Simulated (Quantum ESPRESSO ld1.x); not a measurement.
Ionisation ladder of californium, from Cf73+ to Cf81+. Each ion is in the ground configuration listed by NIST, and IE = E(next ion) - E(this ion). Calculated with ld1.x of Quantum ESPRESSO 7.5: Dirac Kohn-Sham, LDA (Slater exchange, VWN5 correlation), spin-unpolarised, spherical densities, point nucleus; open shells fill j = l - 1/2 first.

species,configuration,"IE, Delta-SCF (eV)",-e(HOMO) (eV),HOMO,<r> HOMO (bohr),"IE, NIST (eV)",kind,error (eV)
Cf73+,[Ar] 3d7,9289.6,9195.3,3d5/2,0.123,9290,theory,-0.4
Cf74+,[Ar] 3d6,9479.1,9384.1,3d5/2,0.123,9480,theory,-0.9
Cf75+,[Ar] 3d5,9670.0,9574.3,3d5/2,0.122,9660,theory,+10.0
Cf76+,[Ar] 3d4,10148.1,10047.9,3d3/2,0.116,10140,theory,+8.1
Cf77+,[Ar] 3d3,10349.6,10248.7,3d3/2,0.116,10330,theory,+19.6
Cf78+,[Ar] 3d2,10552.5,10450.9,3d3/2,0.115,10550,theory,+2.5
Cf79+,[Ar] 3d1,10756.7,10654.4,3d3/2,0.114,10740,theory,+16.7
Cf80+,[Ar],11314.1,11227.1,3p3/2,0.134,11300,theory,+14.1
Cf81+,[Ne] 3s2 3p5,11488.3,11401.1,3p3/2,0.134,11470,theory,+18.3

Reference values: NIST Atomic Spectra Database (exp. = measured, semi-emp. = semi-empirical, theory = theoretical value adopted there). The ionisation energy per charge of the ion left behind rises most, in proportion, at Cf80+ ([Ar]), from 134.46 to 139.68 eV. Spin polarisation and multiplet splitting are left out, so open shells lie too high by an amount that depends on their filling.

Beside tabulated values, note that spin-unpolarised runs miss the spin-polarisation part of the exchange energy of open shells.

Timing: 10 timed runs behind this took 0.57 to 0.67 s of wall time each (median 0.61 s), on one thread (processor not recorded).
